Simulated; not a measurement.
One change: `FC1C=CC1` becomes `IC1C=CC1`.

PBE0-D4/def2-TZVP geometries, multiplicity 1.

Elements past krypton have def2 core potentials.

```
                             property  `FC1C=CC1`
  HOMO–LUMO gap (PBE/def2-TZVPP) / eV        5.39
    HOMO energy (PBE/def2-TZVPP) / eV       -6.61
LUMO energy (ωB97M-V/def2-TZVPP) / eV        1.97
 HOMO–LUMO gap (PBE0/def2-TZVPP) / eV        7.60
   HOMO energy (PBE0/def2-TZVPP) / eV       -7.76
    LUMO energy (PBE/def2-TZVPP) / eV       -1.22
```

Q: What does the change do to each property? (Estimate.)

A: Computed: 
```
                             property  `IC1C=CC1`  shift
  HOMO–LUMO gap (PBE/def2-TZVPP) / eV        4.11  -1.28
    HOMO energy (PBE/def2-TZVPP) / eV       -5.99   0.62
LUMO energy (ωB97M-V/def2-TZVPP) / eV        1.04  -0.93
 HOMO–LUMO gap (PBE0/def2-TZVPP) / eV        6.16  -1.44
   HOMO energy (PBE0/def2-TZVPP) / eV       -7.10   0.66
    LUMO energy (PBE/def2-TZVPP) / eV       -1.87  -0.65
```

With PBE0 the HOMO rises by 0.66 eV and the LUMO falls by 0.78 eV, so the gap narrows by about 1.44 eV. PBE moves the HOMO by 0.62 eV and ωB97M-V by 0.75 eV.

Spin–orbit coupling is left out; it splits and shifts lone-pair levels of the heavy atoms by tenths of an eV.

Positive LUMOs are unbound, so they and the gaps depend on the basis.

Wall times of runs on species here (10 atoms): PBE0-D4/def2-TZVPP single point (2 runs), 3.2 to 3.7 s each on 2 to 4 threads; B97M-V/def2-TZVPP single point, 11 s on 2 threads; PBE0-D4/def2-TZVP relaxation (2 runs), 29 to 47 s each on 2 to 4 threads; PBE0-D4/def2-TZVP vibrational analysis, 3.6 min on 2 threads. The processor was Arm Neoverse V1 (where recorded). Some hosts were shared, and the program was a development build.
